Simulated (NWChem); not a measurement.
System: AlH4O3Cl; SMILES of its parts O.[OH][Al]([OH])[Cl]

```xyz
9

Al    -0.0048    -0.1843    -0.2225
Cl     0.0024     1.9118     0.1581
O      1.4839    -0.9425    -0.7078
H      2.1686    -0.4983    -1.2281
O     -1.5011    -0.9405    -0.6818
H     -2.1846    -0.5023    -1.2088
O      0.0171    -1.2938     1.4172
H      0.8086    -1.8383     1.1963
H     -0.7715    -1.8523     1.2261
```
Atoms are numbered in this order, from 1.

Program: NWChem. Structure relaxed at the PBE-D3(BJ)/def2-SVP level. Total energies compare along this basis series because the functional is fixed.

```json
[
 {"level": "PBE0/def2-SVP", "basis functions": "98", "energy (Ha)": "-930.0236", "highest occupied level (eV)": "?", "orbital gap (eV)": "?", "dipole (D)": "2.47"},
 {"level": "PBE0/def2-SVPD", "basis functions": "152", "energy (Ha)": "-930.0633", "highest occupied level (eV)": "-8.56", "orbital gap (eV)": "7.81", "dipole (D)": "2.46"},
 {"level": "PBE0/def2-TZVP", "basis functions": "191", "energy (Ha)": "-930.5515", "highest occupied level (eV)": "-8.39", "orbital gap (eV)": "8.15", "dipole (D)": "2.47"},
 {"level": "PBE0/def2-TZVPP", "basis functions": "233", "energy (Ha)": "-930.5573", "highest occupied level (eV)": "-8.39", "orbital gap (eV)": "8.14", "dipole (D)": "2.50"}
]
```

Q: Fill in the missing entries.

A: 
- PBE0/def2-SVP, highest occupied level (eV): -8.09
- PBE0/def2-SVP, orbital gap (eV): 8.29
